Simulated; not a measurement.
Results of a calculation; reference values are marked as such.
Np2+, configuration [Xe] 4f14 5d10 5f5 6s1 6p6 6d1 (not the ground configuration). Level of theory: scalar-relativistic Kohn-Sham, BLYP, spin-polarised, spherical densities, point nucleus; open shells are filled with parallel spins first (spin-orbit coupling, left out, can overturn this in heavy ions) (a radial shooting solver on a logarithmic mesh with Libxc functionals).

Unscreened Slater integrals over Kohn-Sham orbitals (cm^-1). They are taken over the spin-up orbitals.

\begin{tabular}{lr}
integral & value \\ \hline
F0(6d,6d) & 74344 \\
F2(6d,6d) & 39650 \\
F4(6d,6d) & 26463 \\
F0(6d,5f) & 90394 \\
F2(6d,5f) & 31756 \\
F4(6d,5f) & 17444 \\
G1(6d,5f) & 20445 \\
G3(6d,5f) & 14981 \\
G5(6d,5f) & 11193 \\
F0(6d,6p) & 86739 \\
F2(6d,6p) & 40845 \\
G1(6d,6p) & 43735 \\
G3(6d,6p) & 27488 \\
F0(6d,6s) & 90409 \\
G2(6d,6s) & 20938 \\
F0(5f,5f) & 145430 \\
F2(5f,5f) & 71414 \\
F4(5f,5f) & 46191 \\
F6(5f,5f) & 33737 \\
F0(5f,6p) & 123150 \\
F2(5f,6p) & 56869 \\
G2(5f,6p) & 40728 \\
G4(5f,6p) & 29585 \\
F0(5f,6s) & 140120 \\
G3(5f,6s) & 46723 \\
F0(6p,6p) & 112160 \\
F2(6p,6p) & 61379 \\
F0(6p,6s) & 122410 \\
G1(6p,6s) & 76166 \\
F0(6s,6s) & 137610 \\
\end{tabular}

Derived for the open shells (J is the average intra-shell exchange parameter used in DFT+U). 5f: F4/F2 = 0.647, F6/F2 = 0.472, J = (286 F2 + 195 F4 + 250 F6)/6435 = 5884 cm^-1. 6d: Racah B = F2/49 - 5 F4/441 = 509.1 cm^-1, C = 35 F4/441 = 2100 cm^-1, C/B = 4.13, F4/F2 = 0.667, J = (F2 + F4)/14 = 4722 cm^-1.

Run time: the calculation behind this took 0.59 s (wall time) on one thread of Intel Xeon Platinum 8259CL. The host was shared with other jobs.
